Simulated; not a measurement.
Problem. The francium ion Fr+, [Rn]. Method: non-relativistic Kohn-Sham, LDA (Slater exchange, Perdew-Wang correlation), spin-polarised, spherical densities, point nucleus; computed with a radial shooting solver on a logarithmic mesh with Libxc functionals. Every spin shell is full or empty, so the densities are truly spherical. Functionals are evaluated on that one density, not self-consistently. Rank these exchange functionals by their error against the exact value of the orbitals, and give that value: LDA, PW91, OPTX, SOGGA, B86b, G96, EV93, APBE, revTPSS, MS2.

Solution. Exact: -394.159 hartree. From best to worst, with 100 (|E| - |E exact|)/|E exact| (equal figures are ties): PW91 0.00, B86b -0.05, APBE +0.19, G96 +0.43, EV93 -0.58, MS2 -0.70, revTPSS -0.93, SOGGA -1.78, OPTX +1.94, LDA -3.70.

Cost: the run behind this took 0.42 s (wall time) on one thread (processor not recorded).
